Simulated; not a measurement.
Geometry (Å), basis def2-TZVPD:
```xyz
2

Mg     0.00000     0.00000    -0.69576
O      0.00000     0.00000     1.04364
```

Output of a run of the program:

```
WARN dft: RAYON_NUM_THREADS=1 ignored (pool sized by the plan → 1); use --threads N
Functional definition: SVWN5
integrals: 0.01 GiB planned
492 factors; their error is unknown
mean field: 0.16 GiB planned
mean field evaluation 1: about -7422.8645 eV, gradient 7.4e1 eV
mean field evaluation 2: about -7247.9361 eV, gradient 1.3e2 eV
mean field evaluation 4: about -7440.8132 eV, gradient 1.2e1 eV
mean field evaluation 8: about -7441.5398 eV, gradient 1.5e-1 eV
mean field evaluation 16: about -7441.5283 eV, gradient 3.1e-5 eV
mean field evaluation 32: about -7441.5321 eV, gradient 2.1e-3 eV
mean field -7441.52827367 eV, -273.4711200084 hartree, gradient 3.1e-5 eV, S^2 0.762759; 7 other end points of the search recorded, 0 dependent functions left out
reference -7441.52832802 eV, -273.4711220055 hartree; 10, 9 occupied and 65, 66 virtual orbitals, 492 factors
Total energy: -7441.52832802 eV, -273.4711220055 hartree
```

Write an input that produces this run.

One answer among several that fit: 
Input:
```yaml
crystal:
  periodic: [false, false, false]
  atoms:
    - {symbol: Mg, position_ang: [-0.00000000, -0.00000000, -0.69576168]}
    - {symbol: O, position_ang: [0.00000000, 0.00000000, 1.04364252]}
basis:
  gaussian:
    orbitals: def2-TZVPD
hamiltonian:
  xc: {name: SVWN5}
total_charge: 1
magnetization: {spin_polarized: true, initial_magnetization: 1}
```
